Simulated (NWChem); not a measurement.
```tsv
	SMILES	formula	geometry optimised at
A	[OH][Mg][O][SiH3]	MgSiH4O2	PBE0/def2-SVP
B	[Cl][GeH3]	GeH3Cl	B3LYP/6-31G* (spherical d)
C	[OH][Sn][Cl]	SnHOCl, singlet	PBE0/def2-SVP
D	[CH3][GaH][F]	CH4FGa	PBE0/def2-SVP
```

Question: Rank by lowest singlet excitation energy, lowest first, as NWChem gives it at B3LYP/def2-SVPD, full TDDFT; def2 core potentials past Kr. Flexible species stand in one conformer each, which need not be the lowest.

Answer: C (4.14 eV), A (5.19 eV), D (5.60 eV), B (6.39 eV)
